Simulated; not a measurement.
Ra IV, configuration [Hg] 6p5 (the NIST ground configuration).

Calculated with a radial shooting solver on a logarithmic mesh with Libxc functionals: Dirac Kohn-Sham, XLYP, spin-unpolarised, spherical densities, finite nucleus; open shells fill j = l - 1/2 first; Fermi nuclear charge, rms radius 5.7211 fm.

Energy parts (hartree):
part                       energy
total                 -25039.4297
kinetic                29962.6904
electron-nucleus      -63932.3407
Hartree                 9373.5170
exchange-correlation    -443.2964

Orbitals (lengths in bohr, moments of r in powers of bohr; r(90%) holds 90 % of the orbital's charge):
orbital  occ.  eigenvalue (hartree)  r(90%)
1s1/2       2             -3819.698  0.0269
2s1/2       2             -702.0461  0.0953
2p1/2       2             -676.5313  0.0829
2p3/2       4             -563.4886  0.0957
3s1/2       2             -174.7733   0.232
3p1/2       2             -163.0722   0.224
3p3/2       4             -137.3421   0.248
3d3/2       4             -118.3093   0.223
3d5/2       6             -112.9727   0.229
4s1/2       2             -43.52443   0.493
4p1/2       2             -38.30585   0.497
4p3/2       4             -31.75491   0.548
4d3/2       4             -23.30280   0.561
4d5/2       6             -22.08582   0.577
4f5/2       6             -11.02179   0.602
4f7/2       8             -10.71921   0.610
5s1/2       2              -9.74153    1.04
5p1/2       2              -7.79668    1.10
5p3/2       4              -6.35681    1.21
5d3/2       4              -3.52623    1.43
5d5/2       6              -3.32135    1.48
6s1/2       2              -2.12117    2.34
6p1/2       2              -1.58900    2.66
6p3/2       3              -1.36063    2.97

The highest occupied level is 6p3/2 at -37.025 eV. Summed over all electrons, <r^2> = 51.10 bohr^2, which gives a Langevin (diamagnetic) susceptibility term of -40.5 x 10^-6 cm^3/mol. The electron density at the nucleus is 4.437e+06 e/bohr^3.

The calculation behind this took 0.16 s (wall time) on one thread (processor not recorded).
